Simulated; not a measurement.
Consider the formal exchange of groups at the Al–Te bond: `[CH3][AlH][TeH]` + `CCC(=O)S` → `[CH3][AlH][C](=O)S` + `CC[TeH]`.

Program: an electronic-structure code. Geometries: PBE0-D4/def2-TZVP. ΔE: electronic, gas phase. CBS: MP2 limit from def2 TZ/QZ plus the TZ coupled-cluster correction, frozen cores. Functionals use def2-TZVPP. def2 core potentials past Kr. For Te outer-core shells are correlated without core-valence functions, which leaves a few kJ/mol of doubt a bond. One conformer a species, not always the lowest.

```
        level  ΔE (kcal/mol)
       r2SCAN           39.3
MP2/CBS(def2)           38.4
```

Q: What does CCSD(T)/CBS give? (Best estimate.)

A: Computed: +37.2 kcal/mol. The listed levels differ from it by 2.1, 1.2 kcal/mol.

Largest T1 diagnostic among the species: 0.016.

From PBE to PBE0 (25 % exact exchange), in def2-TZVPP and without D4, ΔE moves by +3.1 kcal/mol. In def2-TZVPP, CCSD(T) changes the Hartree–Fock value by −5.2 kcal/mol (the triples alone add −0.9 kcal/mol) and MP2 changes it by −4.1 kcal/mol.

CCSD(T)/CBS has its own doubt, a few kJ/mol and more with outer-core shells, so smaller differences from it don't rank the levels.

Wall-clock times of runs on species here (8 to 11 atoms): PBE0-D4/def2-TZVPP single point (4 runs), 2.6 to 3.2 s each on 2 to 4 threads; PBE0-D4/def2-TZVP vibrational analysis (2 runs), 1.9 to 2 min each on 2 threads. They ran on Arm Neoverse V1 or Arm Neoverse V2 (where recorded). Some hosts were shared with other jobs. The program was a development build.
